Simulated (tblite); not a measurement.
C3ClF3O.
Atom-mapped SMILES: `[O:1]=[C:2]=[C:3]([Cl:4])[C:5]([F:6])([F:7])[F:8]`

Computed with GFN2-xTB (tblite), gas phase: Langevin dynamics at 200 K from the optimised GFN2-xTB geometry, time step 0.5 fs, friction 0.01 fs⁻¹, 2000 steps.

Start geometry:
```
atom  x, y, z in Å
O1      2.392   -0.340    1.194
C2      1.486   -0.062    0.541
C3      0.484    0.277   -0.225
Cl4     0.778    1.348   -1.578
C5     -0.929   -0.185   -0.040
F6     -1.388   -0.865   -1.095
F7     -1.777    0.830    0.156
F8     -1.037   -0.994    1.023
```

The statistics below take the 31 frames saved every 25 fs from 250 to 1000 fs; their kinetic temperature (all 3N coordinates) averages 199 K.

Problem. How do the bond lengths spread?

Solution. 
```json
{"bond": "O1=C2", "start (Å)": "1.151", "mean (Å)": "1.156", "standard deviation (Å)": "0.013", "shortest (Å)": "1.126", "longest (Å)": "1.175"}
{"bond": "C2=C3", "start (Å)": "1.306", "mean (Å)": "1.316", "standard deviation (Å)": "0.016", "shortest (Å)": "1.276", "longest (Å)": "1.341"}
{"bond": "C3–Cl4", "start (Å)": "1.751", "mean (Å)": "1.750", "standard deviation (Å)": "0.033", "shortest (Å)": "1.661", "longest (Å)": "1.813"}
{"bond": "C3–C5", "start (Å)": "1.499", "mean (Å)": "1.496", "standard deviation (Å)": "0.027", "shortest (Å)": "1.449", "longest (Å)": "1.569"}
{"bond": "C5–F6", "start (Å)": "1.337", "mean (Å)": "1.345", "standard deviation (Å)": "0.027", "shortest (Å)": "1.289", "longest (Å)": "1.400"}
{"bond": "C5–F7", "start (Å)": "1.337", "mean (Å)": "1.334", "standard deviation (Å)": "0.019", "shortest (Å)": "1.301", "longest (Å)": "1.379"}
{"bond": "C5–F8", "start (Å)": "1.339", "mean (Å)": "1.346", "standard deviation (Å)": "0.019", "shortest (Å)": "1.308", "longest (Å)": "1.390"}
```

Problem. How far does each atom move about its mean position (frames aligned on the start, all atoms weighted alike), and what rms force does it feel?

Solution. 
| atom | rms displacement (Å) | rms force (eV/Å) |
| --- | --- | --- |
| O1 | 0.20 | 1.42 |
| C2 | 0.09 | 1.91 |
| C3 | 0.10 | 1.50 |
| Cl4 | 0.23 | 0.70 |
| C5 | 0.05 | 1.28 |
| F6 | 0.22 | 1.01 |
| F7 | 0.20 | 0.91 |
| F8 | 0.20 | 0.80 |

The displacements run from 0.05 to 0.23 Å.

Problem. Follow the torsion C2–C3–C5–F6 through every second one of these frames.

Solution. 
```json
{"t (fs)": "250", "C2–C3–C5–F6 (°)": "-76"}
{"t (fs)": "300", "C2–C3–C5–F6 (°)": "-83"}
{"t (fs)": "350", "C2–C3–C5–F6 (°)": "-77"}
{"t (fs)": "400", "C2–C3–C5–F6 (°)": "-99"}
{"t (fs)": "450", "C2–C3–C5–F6 (°)": "-99"}
{"t (fs)": "500", "C2–C3–C5–F6 (°)": "-118"}
{"t (fs)": "550", "C2–C3–C5–F6 (°)": "-99"}
{"t (fs)": "600", "C2–C3–C5–F6 (°)": "-101"}
{"t (fs)": "650", "C2–C3–C5–F6 (°)": "-125"}
{"t (fs)": "700", "C2–C3–C5–F6 (°)": "-127"}
{"t (fs)": "750", "C2–C3–C5–F6 (°)": "-121"}
{"t (fs)": "800", "C2–C3–C5–F6 (°)": "-109"}
{"t (fs)": "850", "C2–C3–C5–F6 (°)": "-119"}
{"t (fs)": "900", "C2–C3–C5–F6 (°)": "-118"}
{"t (fs)": "950", "C2–C3–C5–F6 (°)": "-132"}
{"t (fs)": "1000", "C2–C3–C5–F6 (°)": "-120"}
```

Largest departure from the start value over all these frames: C2–C3–C5–F6 44° (start -120°).

Problem. How widely does the potential energy scatter, against a harmonic estimate?

Solution. Mean 0.16 eV above the start, standard deviation 0.062 eV, range 0.06 to 0.28 eV. For 18 classical harmonic modes at 200 K the canonical values are 18kT/2 = 0.16 eV and kT·√(18/2) = 0.052 eV.

The run is classical and short, so these are rough statistics of one trajectory.

The cost below is that of the whole dynamics run. Time: 15 s wall; peak memory 0.18 GiB. Hardware: one thread of an Arm Neoverse N1, no GPU, on a shared host.
